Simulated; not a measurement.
Born–Oppenheimer molecular dynamics of CH5FGe (8 atoms, charge 0, multiplicity 1). It starts at the highest image of a converged band. Of that band: A vibrational analysis at the climbing image gives 2 clearly imaginary modes (1021i, 99i cm⁻¹): a point of higher order. A lower path may pass nearby, or the ends, which weren't checked, may share the extra mode.

Level of theory: RKS PBE/def2-SVP.

| Item | Value |
| --- | --- |
| ensemble | NVE (velocity Verlet) |
| time step | 0.5 fs |
| steps asked | 200 |
| starting velocities drawn for | 300 K |
| seed | 2229 |

Frames 5 fs apart, positions in Å.

Velocities at 15 fs (Å/ps):

```
Ge 0.09 0.79 0.04
F 1.67 -1.38 1.11
H -7.65 -11.32 16.16
C -2.36 -0.38 -4.92
H -2.27 5.72 5.46
H 11.54 9.14 15.44
H -6.16 -15.22 -0.91
H -5.42 -14.84 -1.09
```

```xyz
8
Properties=species:S:1:pos:R:3 time_fs=15 energy_less_start_eV=0.128 T=135
Ge 0.204 -0.065 -0.437
F 0.943 0.154 1.568
H 1.607 0.158 0.463
C -0.875 1.547 -0.718
H -1.946 1.268 -0.772
H -0.736 2.217 0.122
H -0.598 2.054 -1.684
H -0.798 -1.163 -0.046
8
Properties=species:S:1:pos:R:3 time_fs=20 energy_less_start_eV=0.026 T=267
Ge 0.205 -0.061 -0.436
F 0.953 0.148 1.570
H 1.549 0.069 0.602
C -0.891 1.546 -0.739
H -1.971 1.308 -0.743
H -0.674 2.245 0.150
H -0.612 2.005 -1.686
H -0.836 -1.255 -0.074
8
Properties=species:S:1:pos:R:3 time_fs=25 energy_less_start_eV=-0.049 T=365
Ge 0.205 -0.059 -0.437
F 0.966 0.146 1.572
H 1.561 -0.051 0.858
C -0.915 1.545 -0.745
H -2.008 1.373 -0.717
H -0.625 2.219 0.035
H -0.593 2.022 -1.721
H -0.833 -1.261 -0.148
8
Properties=species:S:1:pos:R:3 time_fs=30 energy_less_start_eV=-0.013 T=318
Ge 0.205 -0.059 -0.442
F 0.974 0.147 1.593
H 1.781 -0.199 1.026
C -0.942 1.540 -0.759
H -2.043 1.460 -0.702
H -0.568 2.314 0.027
H -0.614 1.995 -1.689
H -0.849 -1.193 -0.209
8
Properties=species:S:1:pos:R:3 time_fs=35 energy_less_start_eV=-0.043 T=359
Ge 0.206 -0.061 -0.452
F 0.993 0.144 1.617
H 1.744 -0.225 1.297
C -0.962 1.549 -0.751
H -2.070 1.531 -0.692
H -0.607 2.295 -0.073
H -0.644 1.971 -1.762
H -0.958 -1.156 -0.204
8
Properties=species:S:1:pos:R:3 time_fs=40 energy_less_start_eV=-0.037 T=349
Ge 0.207 -0.063 -0.465
F 1.003 0.147 1.656
H 1.880 -0.325 1.463
C -0.978 1.560 -0.754
H -2.079 1.535 -0.678
H -0.607 2.401 -0.050
H -0.725 1.883 -1.765
H -1.062 -1.098 -0.141
8
Properties=species:S:1:pos:R:3 time_fs=45 energy_less_start_eV=-0.130 T=468
Ge 0.206 -0.067 -0.480
F 1.022 0.146 1.700
H 1.791 -0.305 1.632
C -0.986 1.584 -0.743
H -2.088 1.461 -0.631
H -0.647 2.410 -0.133
H -0.782 1.841 -1.832
H -1.057 -0.983 -0.054
8
Properties=species:S:1:pos:R:3 time_fs=50 energy_less_start_eV=-0.157 T=503
Ge 0.203 -0.071 -0.497
F 1.031 0.151 1.750
H 1.860 -0.376 1.737
C -0.992 1.598 -0.744
H -2.048 1.360 -0.551
H -0.646 2.523 -0.178
H -0.850 1.827 -1.807
H -1.019 -0.899 0.068
8
Properties=species:S:1:pos:R:3 time_fs=55 energy_less_start_eV=-0.186 T=538
Ge 0.201 -0.073 -0.515
F 1.044 0.154 1.802
H 1.817 -0.388 1.809
C -0.986 1.609 -0.739
H -2.017 1.305 -0.448
H -0.678 2.542 -0.242
H -0.936 1.848 -1.840
H -1.015 -0.895 0.228
8
Properties=species:S:1:pos:R:3 time_fs=60 energy_less_start_eV=-0.158 T=501
Ge 0.197 -0.074 -0.532
F 1.055 0.159 1.855
H 1.786 -0.403 1.849
C -0.979 1.606 -0.742
H -1.974 1.337 -0.365
H -0.682 2.559 -0.244
H -1.047 1.843 -1.827
H -0.953 -0.888 0.345
8
Properties=species:S:1:pos:R:3 time_fs=65 energy_less_start_eV=-0.074 T=396
Ge 0.193 -0.075 -0.547
F 1.063 0.168 1.907
H 1.817 -0.481 1.862
C -0.972 1.597 -0.743
H -1.979 1.405 -0.295
H -0.618 2.537 -0.228
H -1.151 1.823 -1.815
H -0.832 -0.851 0.386
8
Properties=species:S:1:pos:R:3 time_fs=70 energy_less_start_eV=-0.067 T=388
Ge 0.189 -0.074 -0.562
F 1.077 0.172 1.956
H 1.708 -0.436 1.870
C -0.979 1.585 -0.734
H -1.959 1.475 -0.245
H -0.482 2.446 -0.272
H -1.190 1.817 -1.813
H -0.774 -0.856 0.428
```

Of the whole run (100 fs, mean temperature of the second half 385 K): The conserved energy stayed within 0.33 meV per atom of its start (net change 0.17 meV per atom), so the integration is sound. A run of 0.1 ps of so small a system gives no equilibrium averages. The orbitals stay closed-shell, which can raise the energy where a bond breaks towards radicals; this wasn't checked here.

The run took 3.6 min on 2 threads of Arm Neoverse V1 (shared host), peak memory 0.12 GiB.
